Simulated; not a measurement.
Species: C. Configuration: [He] 2s2 2p2. Method: scalar-relativistic Kohn-Sham, PBE, spin-unpolarised, spherical densities, finite nucleus; Fermi nuclear charge, rms radius 2.4702 fm; computed with a radial shooting solver on a logarithmic mesh with Libxc functionals.

Unscreened Slater integrals over Kohn-Sham orbitals (cm^-1).

\begin{tabular}{lr}
integral & value \\ \hline
F0(2p,2p) & 113820 \\
F2(2p,2p) & 50382 \\
F0(2p,2s) & 119940 \\
G1(2p,2s) & 73094 \\
F0(2p,1s) & 166830 \\
G1(2p,1s) & 14703 \\
F0(2s,2s) & 127230 \\
F0(2s,1s) & 180920 \\
G0(2s,1s) & 12479 \\
F0(1s,1s) & 765460 \\
\end{tabular}

Derived for the open shells (J is the average intra-shell exchange parameter used in DFT+U). 2p: J = F2/5 = 10080 cm^-1; in LS coupling 1D lies 6 F2/25 = 12090 cm^-1 above 3P.

The calculation behind this took 0.05 s (wall time) on one thread (processor not recorded).
